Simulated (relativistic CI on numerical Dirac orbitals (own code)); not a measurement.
Radial Dirac CI calculation of Au XVII: levels, rates and radial parameters.

Command:

```sh
python run_levels.py task.json out
```

Input:

```
atom Au  Z=79  charge=16  electrons=63
nucleus A=197  rms_radius_fm=5.4371
hamiltonian dirac-coulomb  breit=on  qed=on  c_scale=1
orbitals kli  potential=per-configuration
slater_scale 1
correlation none
mixing on
configurations
  [Kr] 4d10 4f14 5s2 5p
  [Kr] 4d10 4f14 5s 5p2
  [Kr] 4d10 4f14 5s2 5d
  [Kr] 4d10 4f12 5s2 5p3
  [Kr] 4d10 4f14 5p3
  [Kr] 4d10 4f13 5s2 5p2
  [Kr] 4d10 4f14 5s 5p 5d
  [Kr] 4d10 4f13 5s 5p3
  [Kr] 4d10 4f14 5s2 5f
  [Kr] 4d10 4f12 5s2 5p 5d2
  [Kr] 4d10 4f14 5p 5d2
  [Kr] 4d10 4f14 5s2 5g
  [Kr] 4d10 4f14 5s 5p 5f
  [Kr] 4d10 4f13 5s2 5p 5d
  [Kr] 4d10 4f14 5s2 6s
  [Kr] 4d10 4f12 5s2 5p2 5d
  [Kr] 4d10 4f13 5s 5p2 5d
  [Kr] 4d10 4f14 5p2 5d
  [Kr] 4d10 4f13 5s2 5d2
  [Kr] 4d10 4f14 5s 5d2
  [Kr] 4d10 4f14 5s2 6p
  [Kr] 4d10 4f14 5s 5p 5g
  [Kr] 4d10 4f12 5s2 5p2 6s
  [Kr] 4d10 4f13 5s 5p2 6s
  [Kr] 4d10 4f14 5p2 6s
  [Kr] 4d10 4f12 5s2 5p 5f2
  [Kr] 4d10 4f14 5p 5f2
  [Kr] 4d10 4f13 5s2 5p 6s
  [Kr] 4d10 4f14 5s 5p 6s
  [Kr] 4d10 4f14 5s2 6d
  [Kr] 4d10 4f12 5s2 5p2 5f
  [Kr] 4d10 4f13 5s 5p 5d2
  [Kr] 4d10 4f13 5s 5p2 5f
  [Kr] 4d10 4f13 5s2 5d 6s
  [Kr] 4d10 4f14 5p2 5f
  [Kr] 4d10 4f14 5s 5d 6s
  [Kr] 4d10 4f13 5s2 5p 5f
  [Kr] 4d10 4f13 5s2 5d 5f
  [Kr] 4d10 4f14 5s 5d 5f
  [Kr] 4d10 4f13 5s2 5p 6p
end
```

Hardware: one thread of Neoverse-V1, on a shared host. Rates were computed among at most 60 levels.

(1) How large is the problem, and how long does it take?

Answers

(1) 14754 determinants at the lowest M give 14754 levels; 350 SCF iterations in all; about 51 s of CPU and 0.91 GiB at the peak.
